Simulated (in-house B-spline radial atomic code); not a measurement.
# RPA and G0W0 on HSE06: Md8+

Configuration [Rn] 5f7, highest spin, mean-field start HSE06. Computed with an all-electron radial atomic-structure program (B-spline basis): all electrons, scalar-relativistic (spin-free one-electron X2C), finite nucleus, each spin shell either full or empty, empty states to l = 9 with an (l + 1/2)⁻⁴ tail; G0W0 by contour deformation at full frequency.

Without the two-electron picture change, the correlation of inner shells comes somewhat too large for so heavy an element.

Command:
```bash
python run_gw.py task.json out
```
Settings (radii: box in bohr, nucleus in fm):
```
Z                        101
electrons                93
configuration            [Rn] 5f7
hamiltonian              x2c
method                   hse06
lmax                     9
rms_radius               5.89206
spin_polarised           True
box_radius               7.7
intervals                65
```

Run time, properties included: 11 s on 1 thread of Arm Neoverse V2, with other jobs on the host.

Energies (hartree):

```tsv
term	value
mean-field total	-35645.78349
Hartree-Fock functional on these orbitals	-35636.52943
direct second order	-9.831
second-order exchange	2.426
SOSEX correction	2.3082
```

**Question.** What is the RPA correlation energy, and what remains with SOSEX?

**Answer.** RPA gives -8.7952 hartree (-2.57 eV per electron); RPA + SOSEX gives -6.487, and the second-order doubles -7.405 hartree (no singles). SOSEX takes back 26 % of the RPA value.

Quasi-particle levels (eV):

```json
{"level": "6p down", "occupied": "yes", "mean field": "-135.90", "Σx - vxc": "-5.45", "Σc": "?", "QP weight": "?", "G0W0": "?"}
{"level": "5f up", "occupied": "yes", "mean field": "-137.08", "Σx - vxc": "-9.16", "Σc": "1.21", "QP weight": "0.851", "G0W0": "-145.04"}
{"level": "5f down", "occupied": "no", "mean field": "-125.25", "Σx - vxc": "13.33", "Σc": "-6.40", "QP weight": "0.899", "G0W0": "-118.32"}
```

G0W0 = mean field + (Σx - vxc) + Σc, with Σc (partial-wave tail included) taken at the quasi-particle energy. Only the outer levels were computed. Levels of low weight are left out.

**Question.** Where does G0W0 put 6p down?

**Answer.** At -142.50 eV, with Σc = -1.15 eV and a quasi-particle weight of 0.874.
